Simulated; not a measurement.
Reactions of CH$_{7}$AlSi$_{2}$, SMILES `[SiH3][CH]1[AlH][SiH2]1`.

Computed with an electronic-structure code on PBE0-D4/def2-TZVP structures; ΔE is electronic, products minus reactants. CCSD(T)/CBS adds triple-zeta CCSD(T) − MP2 to the extrapolated MP2 energy (def2 sets, frozen cores). This one scheme is used for every species. Functionals use def2-TZVPP. For Br, Ga outer-core shells are correlated without core-valence functions, which leaves a few kJ/mol of doubt a bond. Scalar relativity is left out up to krypton. Each species was taken in one conformer, which may not be the lowest. Close contacts that the SMILES don't draw, and that count in the energies: H···Al 1.90 Å in `[SiH3][CH]1[AlH][SiH2]1`.

```json
{"reaction": "`[SiH3][CH]1[AlH][SiH2]1` → `[AlH2][SiH]1C[SiH2]1`", "PBE0-D4 (kcal/mol)": "-2.9", "r2SCAN-D4 (kcal/mol)": "-2.2", "CCSD(T)/CBS(def2) (kcal/mol)": "-1.2"}
{"reaction": "`[SiH3][CH]1[AlH][SiH2]1` + CH₄ → `C[CH]1[AlH][SiH2]1` + SiH₄", "PBE0-D4 (kcal/mol)": "28.4", "r2SCAN-D4 (kcal/mol)": "29.4", "CCSD(T)/CBS(def2) (kcal/mol)": "27.5"}
{"reaction": "`[SiH3][CH]1[AlH][SiH2]1` → `[CH2]1[AlH][SiH2]1` + `[SiH2]`", "PBE0-D4 (kcal/mol)": "73.6", "r2SCAN-D4 (kcal/mol)": "75.6", "CCSD(T)/CBS(def2) (kcal/mol)": "69.7"}
{"reaction": "`[SiH3][CH]1[AlH][SiH2]1` → `[SiH3][SiH]1[CH2][AlH]1`", "PBE0-D4 (kcal/mol)": "8.5", "r2SCAN-D4 (kcal/mol)": "9.4", "CCSD(T)/CBS(def2) (kcal/mol)": "9.3"}
{"reaction": "`[SiH3][CH]1[AlH][SiH2]1` + `CC(N)N` → `CC(N)N[SiH3]` + `[CH2]1[AlH][SiH2]1`", "PBE0-D4 (kcal/mol)": "4.4", "r2SCAN-D4 (kcal/mol)": "3.9", "CCSD(T)/CBS(def2) (kcal/mol)": "2.7"}
{"reaction": "`[SiH3][CH]1[AlH][SiH2]1` → `[SiH3][Al]1[CH2][SiH2]1`", "PBE0-D4 (kcal/mol)": "8.2", "r2SCAN-D4 (kcal/mol)": "9.2", "CCSD(T)/CBS(def2) (kcal/mol)": "9.2"}
{"reaction": "`[SiH3][CH]1[AlH][SiH2]1` + `[OH][Ga]([OH])[Br]` → `[OH][Ga]([Br])[O][SiH3]` + `[CH2]1[AlH][SiH2]1`", "PBE0-D4 (kcal/mol)": "-7.0", "r2SCAN-D4 (kcal/mol)": "-8.3", "CCSD(T)/CBS(def2) (kcal/mol)": "-10.3"}
{"reaction": "`[SiH3][CH]1[AlH][SiH2]1` + `CC(O)(F)S` → `OC(F)([SiH3])S` + `C[CH]1[AlH][SiH2]1`", "PBE0-D4 (kcal/mol)": "28.2", "r2SCAN-D4 (kcal/mol)": "29.0", "CCSD(T)/CBS(def2) (kcal/mol)": "27.7"}
{"reaction": "`[SiH3][CH]1[AlH][SiH2]1` + H₂ → `[CH2]1[AlH][SiH2]1` + SiH₄", "PBE0-D4 (kcal/mol)": "9.4", "r2SCAN-D4 (kcal/mol)": "10.0", "CCSD(T)/CBS(def2) (kcal/mol)": "8.5"}
{"reaction": "`[SiH3][CH]1[AlH][SiH2]1` + `CBr` → `[SiH3]Br` + `C[CH]1[AlH][SiH2]1`", "PBE0-D4 (kcal/mol)": "-8.3", "r2SCAN-D4 (kcal/mol)": "-8.0", "CCSD(T)/CBS(def2) (kcal/mol)": "-9.6"}
```

Largest T1 diagnostic: 0.015, for `[AlH2][SiH]1C[SiH2]1`.

Wall-clock times of runs on species here (2 to 15 atoms): PBE0-D4/def2-TZVPP single point (18 runs), 0.05 to 9 s each on 2 to 4 threads; r2SCAN-D4/def2-TZVPP single point (18 runs), 0.2 to 13 s each on 2 to 4 threads; PBE0-D4/def2-TZVP relaxation (18 runs), 0.15 to 63 s each on 2 to 4 threads, plus one NVIDIA H100 GPU for one of the runs; PBE0-D4/def2-TZVP vibrational analysis (15 runs), 0.15 s to 6.6 min each on 2 to 4 threads, plus one NVIDIA H100 GPU for one of the runs; CCSD(T)/def2-TZVPP single point (18 runs), 0.1 s to 18 min each on 2 to 4 threads, plus one NVIDIA H100 GPU for one of the runs. They ran on various AMD EPYC, Arm Neoverse and Intel Xeon processors (where recorded). Some hosts and some GPUs were shared, and the program was a development build.
